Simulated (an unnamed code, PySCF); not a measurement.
This PySCF input computes a BLYP/def2-TZVPD energy:

```python
from pyscf import gto, scf, dft

mol = gto.M(
    atom='''
    Si    0.07692471   -0.29651948    0.07415714
    O    -1.14494246   -0.67405817   -0.93635132
    C    -2.46076880   -0.97429942   -0.49570202
    O    -0.25938318    0.99862030    1.00648611
    C    -0.58974881    2.27227817    0.47423575
    O     1.32867427   -0.03218350   -0.93572985
    C     2.62425992    0.34520618   -0.49442446
    O     0.38011787   -1.46601772    1.18060030
    H    -2.88398207   -0.15094522    0.08663928
    H    -3.08063372   -1.13787745   -1.37673798
    H    -2.47573301   -1.87742705    0.12056277
    H    -1.49365944    2.22495658   -0.13959593
    H    -0.76582326    2.95001470    1.30903394
    H     0.22341138    2.67051642   -0.13916453
    H     3.24586711    0.50377567   -1.37514851
    H     3.07617935   -0.43677060    0.12195763
    H     2.59345635    1.27038612    0.08801543
    H     0.60578549   -2.33535327    0.84154031
    ''',
    basis='def2-tzvpd',
    charge=0,
    spin=0,
    verbose=4,
)

mf = dft.RKS(mol, xc='blyp').density_fit(auxbasis='def2-universal-jkfit')
mf.grids.level = 3
mf.conv_tol = 1e-9
mf.max_cycle = 100
mf.max_memory = 1500
mf.kernel()
if not mf.converged:
    mf = mf.newton()
    mf.kernel(mf.make_rdm1())
mf.analyze()
```

Write an input for the same energy in the unnamed code and say what it gives.


Unnamed-code input:
```yaml
crystal:
  periodic: [false, false, false]
  atoms:
    - {symbol: Si, position_ang: [0.07692471, -0.29651948, 0.07415714]}
    - {symbol: O, position_ang: [-1.14494246, -0.67405817, -0.93635132]}
    - {symbol: C, position_ang: [-2.46076880, -0.97429942, -0.49570202]}
    - {symbol: O, position_ang: [-0.25938318, 0.99862030, 1.00648611]}
    - {symbol: C, position_ang: [-0.58974881, 2.27227817, 0.47423575]}
    - {symbol: O, position_ang: [1.32867427, -0.03218350, -0.93572985]}
    - {symbol: C, position_ang: [2.62425992, 0.34520618, -0.49442446]}
    - {symbol: O, position_ang: [0.38011787, -1.46601772, 1.18060030]}
    - {symbol: H, position_ang: [-2.88398207, -0.15094522, 0.08663928]}
    - {symbol: H, position_ang: [-3.08063372, -1.13787745, -1.37673798]}
    - {symbol: H, position_ang: [-2.47573301, -1.87742705, 0.12056277]}
    - {symbol: H, position_ang: [-1.49365944, 2.22495658, -0.13959593]}
    - {symbol: H, position_ang: [-0.76582326, 2.95001470, 1.30903394]}
    - {symbol: H, position_ang: [0.22341138, 2.67051642, -0.13916453]}
    - {symbol: H, position_ang: [3.24586711, 0.50377567, -1.37514851]}
    - {symbol: H, position_ang: [3.07617935, -0.43677060, 0.12195763]}
    - {symbol: H, position_ang: [2.59345635, 1.27038612, 0.08801543]}
    - {symbol: H, position_ang: [0.60578549, -2.33535327, 0.84154031]}
basis:
  gaussian:
    orbitals: def2-TZVPD
hamiltonian:
  xc: {name: BLYP}
output: {forces: true}
```
It gives -710.96687 Eh, and PySCF -710.96714 Eh, a difference of 0.27 mEh, from the treatment of integrals and grids.
